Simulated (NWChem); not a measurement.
```json
[
 {"": "A", "SMILES": "O=C(OC)OCC", "formula": "C4H8O3", "geometry optimised at": "PBE0/def2-SVP"},
 {"": "B", "SMILES": "[Cl][Bi]([Cl])[Cl]", "formula": "BiCl3", "geometry optimised at": "PBE0/def2-SVP"},
 {"": "C", "SMILES": "O=C1C[SiH2][SiH2]1", "formula": "C2H6OSi2", "geometry optimised at": "PBE0/def2-SVP"},
 {"": "D", "SMILES": "[Cl][GeH]([Cl])[Cl]", "formula": "GeHCl3", "geometry optimised at": "PBE0/def2-SVP"}
]
```

Q: Rank by dipole moment, lowest first, as NWChem gives it at B3LYP/def2-SVP; def2 core potentials past Kr. Flexible species stand in one conformer each, which need not be the lowest.

A: A (0.51 D), D (1.43 D), C (2.41 D), B (3.96 D)
